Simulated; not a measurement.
C3H3IS, SMILES `C=C=C(S)I`. Charge 0, multiplicity 1. I takes the def2 core potential. Geometry: relaxed with PBE0-D4/def2-TZVP. It is one conformer, not always the lowest.

```xyz
8

C    -1.340    0.569    0.696
C    -0.360    0.120   -0.033
C     0.620   -0.328   -0.751
S     2.221   -0.800   -0.207
I     0.380   -0.558   -2.821
H    -1.466    1.633    0.880
H    -2.067   -0.104    1.142
H     2.011   -0.532    1.094
```

(1) What is the dipole moment at ωB97M-V/def2-TZVPP? (Estimate.)

(2) And with PBE, r2SCAN, B3LYP? (An estimate is asked.)

(3) Give the Mulliken charges with ωB97M-V, PBE, r2SCAN in def2-TZVPP. (Estimate.)

## Answers

(1) The program gave: 1.85 D, with components (-0.87, 0.53, 1.54) D in this frame, pointing from negative to positive charge.

(2) The calculation gave: PBE 1.77 D, r2SCAN 1.92 D, B3LYP 1.81 D.

(3) The program gave:
```tsv
atom	ωB97M-V	PBE	r2SCAN
C1	-0.21	-0.19	-0.17
C2	0.01	0.02	0.11
C3	-0.15	-0.09	-0.16
S4	-0.07	-0.11	-0.10
I5	0.06	0.01	0.00
H6	0.13	0.12	0.11
H7	0.13	0.12	0.11
H8	0.11	0.11	0.10
```

B3LYP here is the variant with VWN-RPA as its local correlation; programs differ in this.

Wall-clock times of runs on this molecule (8 atoms): PBE0-D4/def2-TZVPP single point, 3.1 s; B97M-V/def2-TZVPP single point, 9 s; wB97M-V/def2-TZVPP single point, 14 s; PBE0-D4/def2-TZVP relaxation, 33 s; PBE0-D4/def2-TZVP vibrational analysis, 2.5 min. They ran on 4 threads of Arm Neoverse V1. The hosts were shared, so the times are rough. The program was a development build.
